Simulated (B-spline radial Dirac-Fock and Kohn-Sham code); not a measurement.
## Elastic and transport cross sections of mendelevium for electrons

Model: relativistic (Dirac) partial waves in the static field of the Dirac-Fock atom with Furness-McCarthy exchange, without polarisation or absorption potentials. Program: a radial finite-basis atomic code. σ_tr1 and σ_tr2 weight the cross section with 1 − P₁ and 1 − P₂ of cos θ; "backward" is the share scattered beyond 90°.

```
energy (eV)  σ (a₀²)  σ_tr1 (a₀²)  σ_tr2 (a₀²)  σ/σ_tr1  backward (%)
       2190     8.21         1.41         1.39     5.83           7.3
       2510     7.71         1.22         1.23     6.32           6.7
       2580     7.61         1.18         1.20     6.43           6.6
       2990     7.10         1.01         1.05     7.07           6.0
       3000     7.09         1.00         1.04     7.08           6.0
       3980     6.19        0.719        0.807     8.61           4.7
       4460     5.86        0.626        0.726     9.36           4.2
       5000        ?            ?            ?        ?             ?
       5240     5.41        0.512        0.622     10.6           3.5
       6350     4.91        0.400        0.514     12.3           2.9
       6680     4.78        0.375        0.489     12.8           2.7
       9700     3.94        0.228        0.328     17.3           1.8
      10000     3.88        0.219        0.317     17.7           1.7
      10600     3.76        0.202        0.297     18.6           1.6
      12200     3.49        0.166        0.253     21.0           1.4
```

Question: Fill in the row for 5 keV.

Answer: σ = 5.54 a₀², σ_tr1 = 0.543 a₀², σ_tr2 = 0.651 a₀², σ/σ_tr1 = 10.2, backward 3.7 %. The ratio σ/σ_tr1 is roughly the number of elastic collisions that randomise the direction.

Values without a named source are computed, but for edge energies of neutral atoms, which are taken from tables.
